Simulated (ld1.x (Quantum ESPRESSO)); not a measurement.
# Configuration tests for Au (RRKJ)

```json
{
  "Element": "gold (Au)",
  "Generator": "ld1.x (Quantum ESPRESSO) 7.5",
  "Type": "norm-conserving RRKJ (Kleinman–Bylander form)",
  "Functional": "LDA (PZ)",
  "Relativity": "fully relativistic",
  "Frozen core": "[Kr] 4d10 4f14 5s2",
  "Valence charge": "17",
  "Reference configuration": "5p6 5d8 6s0 6p0 (charge +3)",
  "Partial waves": "5p (bound): rc 1.85 bohr; 5d (bound): rc 1.70 bohr; 5f channel at 0.5 Ry: rc 1.75 bohr; 6s (bound, empty): rc 1.60 bohr",
  "Local potential": "the s channel",
  "Core correction": "none",
  "rho0": "0.001"
}
```

Open shells are filled in proportion to 2j + 1 (rel_dist='average').

Energies are relative to the spin-unpolarised reference configuration 5p6 5d8 6s0 6p0; without spin polarisation the order of configurations can differ from experiment.

```csv
valence configuration,charge,ΔE all-electron (eV),error AE − PS (meV)
5p6 5d10 6s1 6p0,0,-65.481,-14
5p6 5d10 6s0 6p0,+1,-55.691,-114
5p6 5d9 6s0 6p0,+2,-34.169,-34
5p6 5d10 6s0.5 6p0,+0.5,-61.525,-63
5p6 5d9 6s1 6p1,0,-58.011,-445
5p6 5d9 6s1 6p0,+1,-53.075,+17
5p5 5d10 6s1 6p0,+1,2.065,-71
```

Levels in the configuration 5p6 5d9 6s1 6p0:

```json
{"level": "5p j=1/2", "all-electron (eV)": "-83.915", "pseudo (eV)": "-83.866"}
{"level": "5p j=3/2", "all-electron (eV)": "-67.134", "pseudo (eV)": "-67.089"}
{"level": "5d j=3/2", "all-electron (eV)": "-18.951", "pseudo (eV)": "-18.940"}
{"level": "5d j=5/2", "all-electron (eV)": "-17.282", "pseudo (eV)": "-17.273"}
{"level": "6s j=1/2", "all-electron (eV)": "-14.732", "pseudo (eV)": "-14.795"}
```

Timing: the calculation behind this took 2.5 s of wall time on one thread (processor not recorded).
